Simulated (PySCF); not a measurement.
Members of one series of related molecules.

All values: B3LYP/def2-SVPD (PySCF) at GFN2-xTB geometries, gas phase, one conformer each. Core orbitals are frozen in the response; Δα² is half the sum of the squared differences of the principal polarisabilities.

Problem. Rank by HOMO–LUMO gap, lowest first.
A. `N[SiH](N)CC(F)=C(F)F`
B. `N[SiH](N)CO[SiH3]`
C. `CCOC[SiH](N)N`

Solution. A (6.51 eV), B (6.82 eV), C (7.11 eV).

Problem. Rank by dipole moment, lowest first.
A. `[NH2:1][SiH:2]([NH2:3])[CH2:4][CH2:5][F:6]` with H–N1–Si2–N3 -52° and 175°, N1–Si2–N3–H -177° and -40°, N1–Si2–C4–C5 146°, Si2–C4–C5–F6 55°
B. `[CH2:1]=[CH:2][CH2:3][CH2:4][SiH:5]([NH2:6])[NH2:7]` with C1–C2–C3–C4 124°, C2–C3–C4–Si5 -65°, C3–C4–Si5–N6 -58°, C4–Si5–N6–H -53° and 172°, C4–Si5–N7–H -68° and 64°
C. `[NH2:1][SiH:2]([NH2:3])[CH2:4][O:5][SiH3:6]` with H–N1–Si2–N3 171° and -53°, N1–Si2–N3–H 65° and -158°, N1–Si2–C4–O5 173°, Si2–C4–O5–Si6 -136°
D. `[N:1]#[C:2][CH2:3][CH2:4][SiH:5]([NH2:6])[NH2:7]` with C2–C3–C4–Si5 70°, C3–C4–Si5–N6 62°, C4–Si5–N6–H 58° and -166°, C4–Si5–N7–H 50° and -173°

Solution. B (0.62 D), C (1.28 D), A (2.07 D), D (4.69 D).

All values together:

```tsv
SMILES	formula	μ (D)	HOMO (eV)	LUMO (eV)	α (Å³)	Δα (Å³)	electrons	α per electron (Å³)
N#CCC[SiH](N)N	C3H9N3Si	4.69	-7.30	-0.08	11.91	2.30	62	0.192
C=CCC[SiH](N)N	C4H12N2Si	0.62	-6.57	-0.02	13.40	2.08	64	0.209
CCOC[SiH](N)N	C3H12N2OSi	1.39	-6.81	0.30	12.79	3.35	66	0.194
N[SiH](N)CC(F)=C(F)F	C3H7F3N2Si	2.11	-6.56	-0.05	12.06	3.45	80	0.151
N[SiH](N)CCF	C2H9FN2Si	2.07	-7.02	0.20	10.16	1.52	58	0.175
N[SiH](N)CO[SiH3]	CH10N2OSi2	1.28	-6.89	-0.07	12.63	2.60	66	0.191
```

Conformers: `[N:1]#[C:2][CH2:3][CH2:4][SiH:5]([NH2:6])[NH2:7]` with C2–C3–C4–Si5 70°, C3–C4–Si5–N6 62°, C4–Si5–N6–H 58° and -166°, C4–Si5–N7–H 50° and -173°; `[CH2:1]=[CH:2][CH2:3][CH2:4][SiH:5]([NH2:6])[NH2:7]` with C1–C2–C3–C4 124°, C2–C3–C4–Si5 -65°, C3–C4–Si5–N6 -58°, C4–Si5–N6–H -53° and 172°, C4–Si5–N7–H -68° and 64°; `[CH3:1][CH2:2][O:3][CH2:4][SiH:5]([NH2:6])[NH2:7]` with C1–C2–O3–C4 -69°, C2–O3–C4–Si5 -168°, O3–C4–Si5–N6 66°, C4–Si5–N6–H -45° and -179°, C4–Si5–N7–H -73° and 65°; `[NH2:1][SiH:2]([NH2:3])[CH2:4][C:5]([F:6])=[C:7]([F:8])[F:9]` with H–N1–Si2–N3 47° and -175°, N1–Si2–N3–H -167° and 53°, N1–Si2–C4–C5 55°, Si2–C4–C5–F6 -79°; `[NH2:1][SiH:2]([NH2:3])[CH2:4][CH2:5][F:6]` with H–N1–Si2–N3 -52° and 175°, N1–Si2–N3–H -177° and -40°, N1–Si2–C4–C5 146°, Si2–C4–C5–F6 55°; `[NH2:1][SiH:2]([NH2:3])[CH2:4][O:5][SiH3:6]` with H–N1–Si2–N3 171° and -53°, N1–Si2–N3–H 65° and -158°, N1–Si2–C4–O5 173°, Si2–C4–O5–Si6 -136°.

Problem. How closely does the mean polarisability follow the number of electrons in this set?

Solution. The correlation coefficient is 0.31; α per electron runs from 0.151 to 0.209 Å³.

Timing: 6 timed runs behind this (TDDFT B3LYP/def2-SVPD; inputs of 15 to 19 atoms) took 22 s to 1.8 min of wall time each (median 74 s), on one thread of Arm Neoverse N1 or Arm Neoverse V2. The hosts were shared, so the times are rough.
